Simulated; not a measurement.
Fl, 114 electrons, occupied as [Rn] 5f14 6d10 7s2 7p2 (a chosen configuration; the ground configuration is not known).

Calculated with a radial shooting solver on a logarithmic mesh with Libxc functionals: scalar-relativistic Kohn-Sham, r2SCAN, spin-polarised, spherical densities, finite nucleus; open shells are filled with parallel spins first (spin-orbit coupling, left out, can overturn this in heavy ions); meta-GGA in the generalised Kohn-Sham scheme; Fermi nuclear charge, rms radius 6.1 fm (estimated from 0.836 A^(1/3) + 0.57 fm).

Energy parts (hartree):
total: -49237.3133
kinetic: 66244.5027
electron-nucleus: -132182.0677
Hartree: 17405.8625
exchange-correlation: -705.6109

Orbitals (lengths in bohr, moments of r in powers of bohr; <r^-3> diverges for s and p1/2; r(max) is where P^2 peaks):
| orbital | occ. | eigenvalue (hartree) | <1/r> | <r^2> | <r^-3> | r(max) |
|---|---|---|---|---|---|---|
| 1s up | 1 | -7424.340 | 196.4 | 0.0001318 | - | 0.005005 |
| 1s down | 1 | -7424.339 | 196.4 | 0.0001318 | - | 0.005005 |
| 2s up | 1 | -1526.964 | 46.36 | 0.001910 | - | 0.03306 |
| 2s down | 1 | -1526.964 | 46.36 | 0.001910 | - | 0.03306 |
| 2p up | 3 | -1131.599 | 32.17 | 0.002035 | 126800 | 0.03107 |
| 2p down | 3 | -1131.599 | 32.17 | 0.002035 | 126800 | 0.03107 |
| 3s up | 1 | -411.8988 | 16.42 | 0.01248 | - | 0.09611 |
| 3s down | 1 | -411.8986 | 16.42 | 0.01248 | - | 0.09611 |
| 3p up | 3 | -306.5097 | 12.61 | 0.01525 | 33710 | 0.1053 |
| 3p down | 3 | -306.5095 | 12.61 | 0.01525 | 33710 | 0.1053 |
| 3d up | 5 | -244.7956 | 11.29 | 0.01311 | 2865 | 0.08761 |
| 3d down | 5 | -244.7955 | 11.29 | 0.01311 | 2865 | 0.08761 |
| 4s up | 1 | -119.1514 | 7.154 | 0.05571 | - | 0.2134 |
| 4s down | 1 | -119.1511 | 7.154 | 0.05571 | - | 0.2134 |
| 4p up | 3 | -85.03372 | 5.751 | 0.07141 | 9883 | 0.2403 |
| 4p down | 3 | -85.03341 | 5.751 | 0.07141 | 9883 | 0.2403 |
| 4d up | 5 | -61.47836 | 5.127 | 0.07724 | 795.0 | 0.2434 |
| 4d down | 5 | -61.47804 | 5.127 | 0.07723 | 795.0 | 0.2434 |
| 4f up | 7 | -39.97541 | 4.754 | 0.06958 | 186.1 | 0.2051 |
| 4f down | 7 | -39.97510 | 4.754 | 0.06958 | 186.1 | 0.2051 |
| 5s up | 1 | -31.55152 | 3.376 | 0.2149 | - | 0.4253 |
| 5s down | 1 | -31.55056 | 3.376 | 0.2149 | - | 0.4253 |
| 5p up | 3 | -20.23261 | 2.743 | 0.2903 | 2826 | 0.4891 |
| 5p down | 3 | -20.23194 | 2.743 | 0.2902 | 2826 | 0.4891 |
| 5d up | 5 | -11.57652 | 2.350 | 0.3701 | 203.5 | 0.5368 |
| 5d down | 5 | -11.57571 | 2.350 | 0.3701 | 203.5 | 0.5368 |
| 5f up | 7 | -3.66801 | 1.926 | 0.5240 | 35.85 | 0.5875 |
| 5f down | 7 | -3.66680 | 1.926 | 0.5240 | 35.85 | 0.5874 |
| 6s up | 1 | -6.04288 | 1.558 | 0.8744 | - | 0.8368 |
| 6s down | 1 | -6.04036 | 1.558 | 0.8750 | - | 0.8368 |
| 6p up | 3 | -2.90902 | 1.191 | 1.375 | 590.3 | 1.017 |
| 6p down | 3 | -2.90899 | 1.191 | 1.376 | 589.4 | 1.017 |
| 6d up | 5 | -0.64901 | 0.8360 | 2.789 | 26.00 | 1.293 |
| 6d down | 5 | -0.64238 | 0.8448 | 2.691 | 26.54 | 1.292 |
| 7s up | 1 | -0.59969 | 0.5842 | 5.503 | - | 1.901 |
| 7s down | 1 | -0.56348 | 0.6054 | 5.106 | - | 1.872 |
| 7p up | 2 | -0.14182 | 0.3575 | 14.12 | 42.41 | 2.837 |

The highest occupied level is 7p up at -3.859 eV. Summed over all electrons, <r^2> = 92.02 bohr^2, which gives a Langevin (diamagnetic) susceptibility term of -72.9 x 10^-6 cm^3/mol. The electron density at the nucleus is 4.886e+07 e/bohr^3 (large components only).

Run time: the calculation behind this took 0.45 s of wall time on one thread of Arm Neoverse N1. The host was shared with other jobs.
